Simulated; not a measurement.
Reaction (redistribution): `C#CB[SiH2][SeH]` + `[ZnH][Br]` → `[SeH][SiH2]Br` + `C#C[BH][ZnH]`

Isolated molecules relaxed with PBE0-D4/def2-TZVP; ΔE leaves out vibrations. CCSD(T)/CBS is the MP2 limit (def2-TZVPP, def2-QZVPP) plus CCSD(T) − MP2 in def2-TZVPP, frozen cores. DFT in def2-TZVPP. B3LYP here is the variant with VWN-RPA as its local correlation; programs differ in this. For Br, Se outer-core shells are correlated without core-valence functions, which leaves a few kJ/mol of doubt a bond. Scalar relativity is left out up to krypton. Each species was taken in one conformer, which may not be the lowest. Close contacts that the SMILES don't draw, and that count in the energies: Se···B 2.28 Å in `C#CB[SiH2][SeH]`.

```
          species  B3LYP-D4 energy (Eh)
`C#CB[SiH2][SeH]`           -2795.18390
      `[ZnH][Br]`           -4354.28456
  `[SeH][SiH2]Br`           -5267.18219
   `C#C[BH][ZnH]`           -1882.26032
```

Problem. Work out ΔE.

Solution. ΔE = (-5267.18219) + (-1882.26032) − (-2795.18390) − (-4354.28456) = 0.02595 Eh = +0.71 eV. CCSD(T)/CBS gives +0.80 eV.

Largest T1 diagnostic among the species: 0.016.

Leaving LDA and LC-ωPBE aside and taking each functional with its dispersion term where it has one, the values, not all of them listed here, spread over 0.20 eV, from BHLYP-D4 to HSE06-D4. LDA lies +0.20 eV from PBE without D4. In def2-TZVPP, CCSD(T) changes the Hartree–Fock value by +0.32 eV (the triples alone add +0.05 eV) and MP2 changes it by +0.39 eV. The D4 term adds +0.06 eV with B3LYP and +0.03 eV with PBE0; it sums over pairs of atoms, weighted by their polarisabilities, and B3LYP, whose exchange is more repulsive, gets the larger term.

Wall-clock times of runs on species here (3 to 10 atoms): LC-wPBE/def2-TZVPP single point (4 runs), 2.8 to 4.1 s each; BHLYP-D4/def2-TZVPP single point (4 runs), 2.1 to 4.4 s each; PBE0-D4/def2-TZVP relaxation (4 runs), 10 to 45 s each; CCSD(T)/def2-TZVPP single point (2 runs), 98 s to 3.4 min each. They ran on 2 to 4 threads of Arm Neoverse V1 or Arm Neoverse V2 (where recorded). Some hosts were shared with other jobs. The program was a development build.
